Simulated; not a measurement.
Two structures of CH₈OSi₂, closed shell, reached by relaxing down either side of one saddle point (PBE0-D4/def2-TZVP). Energies are electronic, without zero-point energy. Program: an electronic-structure code. Basis: def2-TZVPP and def2-QZVPP. Cores are frozen in the correlated methods. Extrapolation: Hartree–Fock as exp(−7.88 √X), correlation as X^−2.97. First:

| atom | x (Å) | y (Å) | z (Å) |
| --- | --- | --- | --- |
| Si1 | -1.6525 | -0.6550 | 0.3280 |
| Si2 | 0.3220 | -1.8245 | -0.3300 |
| H3 | -1.2462 | 1.4101 | -0.9983 |
| O4 | -0.9670 | 1.1674 | -0.1093 |
| C5 | 0.3669 | 1.6257 | 0.1626 |
| H6 | -1.1648 | -0.4509 | 1.7547 |
| H7 | 0.5415 | -1.7376 | -1.8094 |
| H8 | 1.6402 | -1.4596 | 0.2826 |
| H9 | 0.1001 | -3.2696 | -0.0226 |
| H10 | 0.5716 | 1.3468 | 1.1931 |
| H11 | 1.0835 | 1.1372 | -0.4994 |
| H12 | 0.4047 | 2.7100 | 0.0482 |

Second:

| atom | x (Å) | y (Å) | z (Å) |
| --- | --- | --- | --- |
| Si1 | -1.1127 | -0.1700 | 0.3296 |
| Si2 | 0.4174 | -1.9133 | -0.0488 |
| H3 | -1.9304 | 0.0134 | -0.9076 |
| O4 | -0.3736 | 1.2435 | 0.7423 |
| C5 | 0.5104 | 1.9186 | -0.1209 |
| H6 | -2.0124 | -0.5043 | 1.4615 |
| H7 | 1.3269 | -1.5958 | -1.1849 |
| H8 | 1.2500 | -2.1730 | 1.1569 |
| H9 | -0.3318 | -3.1548 | -0.3882 |
| H10 | 1.4001 | 1.3164 | -0.3406 |
| H11 | 0.0261 | 2.1803 | -1.0691 |
| H12 | 0.8302 | 2.8389 | 0.3701 |

Which bonds change from the first to the second?

Si₂H₄ ([SiH][SiH3]) + CH₄O ([CH3][OH]) → CH₈OSi₂ ([CH3][O][SiH2][SiH3]); bonds formed: Si1–H3; dative contacts that become bonds: Si1–O4; bonds broken: H3–O4.

Give the saddle point's structure and its height above each. (To be estimated.)

The calculation gives: 97.9 kJ/mol above the first and 319.5 kJ/mol above the second (CCSD(T) at an estimated basis limit (MP2 extrapolated from triple and quadruple zeta, plus CCSD(T) − MP2 in triple zeta)).
Si1  (-1.411, -0.413, 0.196)
Si2  (0.443, -1.822, -0.141)
H3  (-1.676, 1.085, -0.385)
O4  (-0.777, 1.341, 0.462)
C5  (0.456, 1.702, -0.139)
H6  (-1.872, -0.770, 1.577)
H7  (1.177, -1.482, -1.392)
H8  (1.426, -1.832, 0.980)
H9  (-0.105, -3.200, -0.288)
H10  (1.275, 1.228, 0.410)
H11  (0.500, 1.378, -1.185)
H12  (0.564, 2.786, -0.095)
(Å)

The T1 diagnostic stays at or below 0.016. The restricted Hartree–Fock reference is unstable towards an unrestricted one at one or more of these structures.

Losses and insertions of silylenes and their heavier kin drive the gas-phase chemistry of silicon and germanium vapour deposition.

Labels in which every atom is bracketed show which atoms are joined, not bond orders.

For scale, one of the runs: CCSD(T)/def2-TZVPP, 258 basis functions (an equivalent command: `dft run in.yaml --threads 4`). Hardware: 4 CPU threads, shared host. Wall time 100 s; peak host memory 5.6 GiB.
